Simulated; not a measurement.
Reactions of `[SiH3]OC1[SiH2]S1`.

Calculated with an electronic-structure code (gas phase, PBE0-D4/def2-TZVP geometries, no zero-point term in ΔE). CCSD(T)/CBS is the MP2 limit (def2-TZVPP, def2-QZVPP) plus CCSD(T) − MP2 in def2-TZVPP, frozen cores. This one scheme is used for every species. DFT in def2-TZVPP. One conformer a species, not always the lowest.

```csv
reaction,ωB97X-V (kcal/mol),PBE0-D4 (kcal/mol),ωB97M-V (kcal/mol)
`[SiH3]OC1[SiH2]S1` + acetic acid → `CC(=O)O[SiH3]` + `OC1[SiH2]S1`,0.1,0.4,0.0
`[SiH3]OC1[SiH2]S1` + `N[SiH2][SiH2]Cl` → `[SiH3]N[SiH2][SiH2]Cl` + `OC1[SiH2]S1`,6.3,5.3,6.1
`[SiH3]OC1[SiH2]S1` + `[NH2][Al]([NH2])[F]` → `[NH2][Al]([F])[NH][SiH3]` + `OC1[SiH2]S1`,5.4,4.6,5.3
`[SiH3]OC1[SiH2]S1` + `N=C1C[SiH2]1` → `[SiH3]/N=C1\C[SiH2]1` + `OC1[SiH2]S1`,11.1,9.6,10.9
`[SiH3]OC1[SiH2]S1` + NH₃ → `NC1[SiH2]S1` + silanol,-5.9,-7.0,-6.2
`[SiH3]OC1[SiH2]S1` + `NB(F)F` → `FB(F)N[SiH3]` + `OC1[SiH2]S1`,8.7,8.4,8.7
`[SiH3]OC1[SiH2]S1` + `CC=C=N` → `CC([SiH3])=C=N` + `OC1[SiH2]S1`,14.7,12.6,14.6
```

(1) Give the CCSD(T)/CBS values in the same order. (An estimate is asked.)

Largest T1 diagnostic: 0.015, for `CC(=O)O`.

Results:

(1) The program gave: -0.1, 6.3, 5.5, 11.0, -6.5, 8.7, 14.7 kcal/mol.

Wall times of runs on species here (4 to 13 atoms): PBE0-D4/def2-TZVPP single point (17 runs), 0.46 to 10 s each; PBE0-D4/def2-TZVP vibrational analysis (14 runs), 7.5 s to 4 min each. They ran on 2 to 4 threads of various AMD EPYC, Arm Neoverse and Intel Xeon processors (where recorded). Some hosts were shared with other jobs. The program was a development build.
